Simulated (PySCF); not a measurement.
Z-matrix (Å, degrees):
```
Si
H 1 1.4879
H 1 1.4879 2 108.45
H 1 1.4931 2 108.01 3 116.82
C 1 1.8550 2 112.34 4 118.41
B 5 1.3644 1 102.81 2 -118.70
H 5 1.0792 6 136.49 1 179.99
H 6 1.1749 5 174.39 7 179.99
```
Charge 0, spin multiplicity 1.

Question: Give the HOMO, HOMO–LUMO gap, dipole moment, total energy and LUMO at the level PBE0-D3(BJ)/def2-TZVP run with PySCF.

Answer: 
| Property | Value |
|---|---|
| HOMO | -7.09 eV |
| HOMO–LUMO gap | 5.80 eV |
| dipole moment | 0.78 D |
| total energy | -355.2106 Ha |
| LUMO | -1.28 eV |
